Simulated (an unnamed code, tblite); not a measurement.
Removing an electron: [Co(CO)4]- (CoC4O4⁻). Charge -1, multiplicity 1. Geometry: r2SCAN-D4/def2-SVPD. The unnamed code, gas phase; energy differences of separate SCF runs; the oxidised species was run as a doublet alone.

```xyz
9

Co   -0.0002    0.0010   -0.0010
C    -1.1791   -1.2947   -0.1604
O    -1.9609   -2.1560   -0.2652
C     0.6827    0.3701   -1.5796
O     1.1361    0.6147   -2.6278
C     1.2821   -0.5083    1.0899
O     2.1326   -0.8473    1.8150
C    -0.7860    1.4345    0.6484
O    -1.3073    2.3860    1.0807
```

The xTB rows come from tblite. HOMO above LUMO, or a gap near zero within one spin, warns that the state may not be the lowest or that an electron is smeared out.

| level | −HOMO (eV) | vertical IE (eV) | −LUMO (eV) | HOMO–LUMO gap (eV) | remarks |
| --- | --- | --- | --- | --- | --- |
| GFN2-xTB | 5.66 | 8.44 | 2.71 | 2.95 | – |
| PBE0-D4/def2-TZVPD | 2.02 | 3.22 | -3.47 | 5.49 | restricted SCF unstable in HF (-1 singlet) |

Task: Estimate the rows for GFN1-xTB, PBE-D4/def2-TZVPD.

Result: 
```
            level  −HOMO (eV)  vertical IE (eV)  −LUMO (eV)  HOMO–LUMO gap (eV)                                                                              remarks
         GFN1-xTB        6.56              9.62        3.21                3.35                                                                                    –
PBE-D4/def2-TZVPD        1.02              3.67       -3.05                4.07  gap within one spin near zero (doublet), restricted SCF unstable in HF (-1 singlet)
```

Relaxing the oxidised species (r2SCAN-D4/def2-SVPD) changes its energy by -0.51 eV at PBE-D4/def2-TZVPD, so the adiabatic ionisation energy to this nearest minimum is 3.16 eV. At PBE0-D4/def2-TZVPD it is 2.51 eV.    Raw xTB energy differences between charge states are shifted by several eV; the methods need an empirical correction for them.

Wall times with 9 atoms in the input: PBE-D4/def2-TZVPD single point in the unnamed code (3 runs), 8 to 30 s each on 4 threads; PBE0-D4/def2-TZVPD single point in the unnamed code (2 runs), 12 s to 2.4 min each on 4 threads. They ran on Arm Neoverse V1. The hosts were shared, and the unnamed code was a development build.
